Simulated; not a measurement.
Cu(CNMe)(SH) (C2H4CuNS). The state is a singlet with charge 0. Geometry r2SCAN-D4/def2-SVP.

```xyz
9

Cu    1.7643    1.0791   -0.4863
C     0.3289    0.0632   -0.1079
N    -0.6120   -0.5964    0.1411
C    -1.7354   -1.3905    0.4372
H    -1.4960   -2.4532    0.2800
H    -2.5771   -1.1150   -0.2166
H    -2.0358   -1.2452    1.4862
S     3.4923    2.2549   -0.9477
H     2.8708    3.4032   -0.5860
```

Task: Estimate the orbital energies around the gap (eV) with HF/STO-3G, PBE-D4/def2-TZVPD, r2SCAN-D4/def2-TZVPD, PBE0-D4/def2-TZVP, ωB97M-V/def2-TZVP.

Result: 
```
orbital  HF/STO-3G  PBE-D4/def2-TZVPD  r2SCAN-D4/def2-TZVPD  PBE0-D4/def2-TZVP  ωB97M-V/def2-TZVP
 HOMO−9     -16.71              -9.53                 -9.83             -11.08             -13.55
 HOMO−8     -14.97              -9.51                 -9.81             -11.07             -13.54
 HOMO−7     -14.15              -8.72                 -9.04              -9.87             -12.13
 HOMO−6     -12.72              -6.96                 -7.11              -8.62             -11.13
 HOMO−5     -12.25              -6.82                 -7.01              -8.37             -10.91
 HOMO−4     -11.97              -6.53                 -6.67              -8.36             -10.91
 HOMO−3     -10.76              -6.35                 -6.52              -8.34             -10.79
 HOMO−2      -9.73              -6.35                 -6.52              -7.96             -10.37
 HOMO−1      -7.76              -5.72                 -5.83              -6.68              -8.83
   HOMO      -3.34              -4.79                 -4.96              -5.63              -7.73
   LUMO       3.56              -2.21                 -2.02              -1.19               0.89
 LUMO+1       6.74              -2.06                 -1.88              -1.09               0.98
 LUMO+2       8.38              -1.01                 -0.21               0.30               1.50
 LUMO+3       9.42              -0.09                  0.43               1.06               2.24
 LUMO+4      13.19               0.43                  1.00               2.00               3.50
 LUMO+5      13.40               0.55                  1.19               2.24               3.87
```

Timing: 5 timed runs behind this (inputs of 9 atoms) took 0.5 to 12 s of wall time each (median 4.4 s), on 4 threads of Arm Neoverse V1. Of these: PBE-D4/def2-TZVPD single point, 3.7 s; PBE0-D4/def2-TZVP single point, 4.4 s; r2SCAN-D4/def2-TZVPD single point, 7.5 s; wB97M-V/def2-TZVP single point, 12 s. Launch command: `dft run in.yaml --threads 4 --pin off --events-out ev --progress --plain --max-ram 3916MiB`. Each time covers all that its run computed. The hosts were shared with other jobs. The program was a development build.
